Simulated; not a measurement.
`[CH3][Al]1[CH2][SnH2]1` → `[CH2]1[AlH][SnH2]1` + `[CH2]` (triplet)  (formal loss of a carbene)

Isolated molecules relaxed with PBE0-D4/def2-TZVP; ΔE leaves out vibrations. CCSD(T)/CBS is the MP2 limit (def2-TZVPP, def2-QZVPP) plus CCSD(T) − MP2 in def2-TZVPP, frozen cores. This one scheme is used for every species. DFT in def2-TZVPP. B3LYP here is the variant with VWN-RPA as its local correlation; programs differ in this. Triplets are unrestricted, without spin–orbit coupling. Elements past krypton have def2 core potentials. For Sn outer-core shells are correlated without core-valence functions, which leaves a few kJ/mol of doubt a bond.

```
         level  ΔE (kcal/mol)
     revPBE-D4          113.9
      B3LYP-D4          114.3
    r2SCAN0-D4          110.2
      BHLYP-D4          111.1
       ωB97M-V          116.9
       r2SCANh          110.6
 CCSD/def2-SVP          107.3
CCSD/CBS(def2)          113.3
```

(1) What does CCSD(T)/CBS give? (Estimate.)

(2) What do rigid-rotor, harmonic-oscillator terms from PBE0-D4/def2-TZVP frequencies (298.15 K, 1 bar) make of the CCSD(T)/CBS value? (Estimate.)

Largest T1 diagnostic among the species: 0.014.

Answers

(1) Computed: +116.2 kcal/mol. The listed levels differ from it by -2.3, -1.9, -6.0, -5.1, 0.7, -5.6, -8.9, -2.9 kcal/mol.

(2) The program gave: ΔZPE = -7.5 kcal/mol, ΔH = +109.9 kcal/mol, ΔS = 139 J/(mol·K), ΔG = +99.9 kcal/mol. Open shells count their whole term as degenerate. Modes under 50 cm⁻¹ make the entropy rough.

From r2SCAN to r2SCAN0 (25 % exact exchange), in def2-TZVPP and without D4, ΔE moves by −1.4 kcal/mol. In def2-TZVPP, CCSD(T) changes the Hartree–Fock value by +34.1 kcal/mol (the triples alone add +2.9 kcal/mol) and MP2 changes it by +38.0 kcal/mol. The D4 term adds +1.8 kcal/mol with B3LYP and +1.0 kcal/mol with PBE0; it sums over pairs of atoms, weighted by their polarisabilities, and B3LYP, whose exchange is more repulsive, gets the larger term.

CCSD(T)/CBS has its own doubt, a few kJ/mol and more with outer-core shells, so smaller differences from it don't rank the levels.

Wall-clock times of runs on species here (3 to 11 atoms): revPBE-D4/def2-TZVPP single point (3 runs), 0.46 to 3.8 s each on 2 to 4 threads; BHLYP-D4/def2-TZVPP single point (3 runs), 0.41 to 6 s each on 2 to 4 threads; B3LYP-D4/def2-TZVPP single point (3 runs), 0.66 to 7.5 s each on 2 to 4 threads; CCSD(T)/def2-QZVPP single point, 5.5 s on 2 threads; PBE0-D4/def2-TZVP relaxation (3 runs), 2.4 to 89 s each on 2 to 4 threads; PBE0-D4/def2-TZVP vibrational analysis (3 runs), 1.9 s to 3.5 min each on 2 to 4 threads. They ran on various AMD EPYC and Intel Xeon processors. The hosts were shared, and the program was a development build.
